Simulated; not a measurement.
Results of a calculation; reference values are marked as such.
All-electron atom: Ba2+ in [Kr] 4d10 5s1 5p6 5d1 (not the ground configuration). Code: a radial shooting solver on a logarithmic mesh with Libxc functionals. Model: scalar-relativistic Kohn-Sham, SCAN, spin-polarised, spherical densities, finite nucleus; open shells are filled with parallel spins first (spin-orbit coupling, left out, can overturn this in heavy ions); meta-GGA in the generalised Kohn-Sham scheme; Fermi nuclear charge, rms radius 4.8378 fm.

Normalised radial functions P(r) = r R(r), r in bohr:

```
   r/bohr * 4p down, o 4d down, + 5d up (the largest magnitude, 1.38, reaches the edge; | marks zero, & curves that meet)
 0.001395                             &
 0.001611                             &
 0.001861                             &
 0.002149                             &
 0.002502                             &
 0.002889                             &
 0.003337                             &
 0.003854                             &
 0.004486                             &
 0.005181                             &*
 0.005984                             &*
  0.00691                             &*
 0.008045                             &*
 0.009291                             &*
  0.01073                             & *
  0.01239                             & *
  0.01443                             &  *
  0.01666                             &  *
  0.01924                             &   *
  0.02222                             &    *
  0.02566                             +o    *
  0.02988                             +o     *
   0.0345                             +o      *
  0.03985                             |+o      *
  0.04602                             |+o       *
  0.05357                             |+ o      *
  0.06187                             |+  o     *
  0.07145                             | +   o  *
  0.08252                             | +    &
  0.09607                             |  +*    o
   0.1109                             *  +      o
   0.1281                         *   |   +       o
    0.148                    *        |   +        o
   0.1723                *            |   +         o
   0.1989              *              |   +        o
   0.2298              *              |  +       o
   0.2653                 *           | +    o
   0.3089                       *     + o
   0.3567                         o + | *
    0.412                  o      +   |          *
   0.4758            o           +    |                  *
   0.5495        o              +     |                       *
   0.6397     o                 +     |                          *
   0.7388     o                  +    |                         *
   0.8532       o                  +  |                     *
   0.9854          o                  +                *
    1.147               o             |  +       *
    1.325                   o         |      &
     1.53                       o     |   *     +
    1.767                         o   | *         +
    2.057                           o |*           +
    2.376                            o*            +
    2.744                             &           +
    3.169                             &         +
    3.689                             &       +
     4.26                             &     +
     4.92                             &   +
    5.682                             & +
    6.615                             &+
    7.639                             &+
    8.822                             &
```

4p down: eigenvalue -201.52 eV, 2 radial nodes at r = 0.113, 0.346 bohr, <r> = 0.715 bohr, 90 % of the charge inside 1.04 bohr. 4d down: eigenvalue -107.55 eV, 1 radial node at r = 0.325 bohr, <r> = 0.798 bohr, 90 % of the charge inside 1.20 bohr. 5d up: eigenvalue -14.555 eV, 2 radial nodes at r = 0.315, 0.988 bohr, <r> = 2.64 bohr, 90 % of the charge inside 3.97 bohr.

The calculation behind this took 0.3 s (wall time) on one thread (processor not recorded).
